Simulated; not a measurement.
Relaxation path of Au2H2 (start arrangement: two intended bridges, planar ring). Calculation: PBE/def2-TZVP with def2 ECPs, restricted.

```xyz
4

Au     0.0000     0.0000    -1.2525
Au     0.0000     0.0000     1.2525
H      1.2978     0.0000     0.0000
H     -1.2978     0.0000     0.0000
```
Charge 0, spin multiplicity 1.

Energy above the end point at the optimiser's evaluations (trial steps that it rejected included):

```
evaluation  kcal/mol
----------  --------
1              42.18
3               7.36
5               6.34
8               5.72
10              2.93
12              0.86
14              0.63
16              0.49
18              0.89
21              0.02
23              0.00
25              0.00
```

Distances along the way (Å):

| evaluation | H3–H4 | Au1–Au2 | Au1–H3 | Au2–H4 |
|---|---|---|---|---|
| 1 | 2.60 | 2.50 | 1.80 | 1.80 |
| 5 | 1.66 | 3.10 | 1.86 | 1.86 |
| 10 | 1.65 | 3.67 | 2.38 | 2.38 |
| 15 | 1.83 | 4.63 | 3.16 | 3.16 |
| 20 | 1.31 | 4.45 | 2.88 | 2.88 |
| 25 | 1.32 | 4.47 | 2.89 | 2.89 |

Outcome: it ends as a complex of AuH + AuH (closest contact H3···H4 1.3 Å); minimum of the loosely bound pieces (D∞h). Spin–orbit coupling is left out, which matters for heavy atoms. Distances between the pieces and their soft modes are only loosely converged. Another start of this set ends 23.3 kcal/mol lower at this level (planar, 4 bonds (1 Au with 1 neighbour, 1 Au with 3 neighbours, 2 H with 2 neighbours); C2v).
